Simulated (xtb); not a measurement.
Input for xtb:
```
$ xtb mol.xyz --gfn 0 --uhf 2 --etemp 10000 --json

# file mol.xyz
4

Sb     0.00070000     0.00200000     0.99470000
I     -1.87070000    -1.50500000    -0.33200000
I     -0.36780000     2.37070000    -0.33110000
I      2.23790000    -0.86770000    -0.33160000
```

Task: What does this run give for the total energy (a free energy at this electronic temperature), partial charges in atom order?

Result: 
```yaml
total energy (a free energy at this electronic temperature): -13.2361 Eh
partial_charges_in_atom_order: Sb1 0.43, I2 -0.14, I3 -0.14, I4 -0.14
```
